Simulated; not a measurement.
`[CH3][AlH][CH]=O` + `[BH2][AlH2]` → `[BH2][AlH][AlH][CH3]` + `C=O` at 500 K and 1 bar (formal exchange of groups at the Al–C bond).

Computed with an electronic-structure code on PBE0-D4/def2-TZVP structures; ΔE is electronic, products minus reactants. CCSD(T)/CBS adds triple-zeta CCSD(T) − MP2 to the extrapolated MP2 energy (def2 sets, frozen cores). This one scheme is used for every species. One conformer a species, not always the lowest.

```tsv
species	CCSD(T)/CBS energy (Eh)	H − E (kJ/mol)	S (J/(mol·K))
`[CH3][AlH][CH]=O`	-396.26377	198.5	406.4
`[BH2][AlH2]`	-269.14094	113.4	300.6
`[BH2][AlH][AlH][CH3]`	-551.02023	234.5	464.2
`C=O`	-114.39408	87.9	238.5
```

H − E and S are ideal-gas, rigid-rotor, harmonic terms from PBE0-D4/def2-TZVP, for one conformer and one mirror image of each species. 1 Eh = 2625.50 kJ/mol, R = 8.31446 J/(mol·K).

Q: By hand: ΔE, ΔH, ΔS and ΔG.

A: ΔE = (-551.02023) + (-114.39408) − (-396.26377) − (-269.14094) = -0.00960 Eh = -25.2 kJ/mol. Δ(H − E) = 234.5 + 87.9 − 198.5 − 113.4 = 10.5, so ΔH = -14.7 kJ/mol. ΔS = 464.2 + 238.5 − 406.4 − 300.6 = -4.3 J/(mol·K). ΔG = -14.7 − 500 × (-4.3)/1000 = -12.5 kJ/mol.

Q: By hand: the equilibrium constant, and the temperature at which ΔG would vanish if ΔH and ΔS stayed fixed.

A: log₁₀ K = −ΔG/(RT ln 10) = 1.3. ΔG = 0 at ΔH/ΔS = 3419 K, far beyond where these terms or the molecules hold.

The number of gas molecules stays the same, so ΔS is small and ΔH decides. A doubt of 5 kJ/mol in ΔE shifts log₁₀ K by 0.5 here. Other conformers and mirror images would add mixing entropy, several J/(mol·K) or more a flexible species. Modes under 60 cm⁻¹, often nearly free rotors, make the harmonic entropy too high. These are equilibria of isolated gas molecules and say nothing of rates. Largest T1 diagnostic: 0.015 (customary marks: 0.02 for closed shells, 0.045 for open ones).

Wall-clock times of runs on species here (4 to 11 atoms): PBE0-D4/def2-TZVP relaxation (4 runs), 3.6 to 65 s each; PBE0-D4/def2-TZVP vibrational analysis (4 runs), 4 s to 3.4 min each. They ran on 2 threads of Arm Neoverse V1 or Intel Xeon Platinum 8488C (where recorded). Some hosts were shared, and the program was a development build.
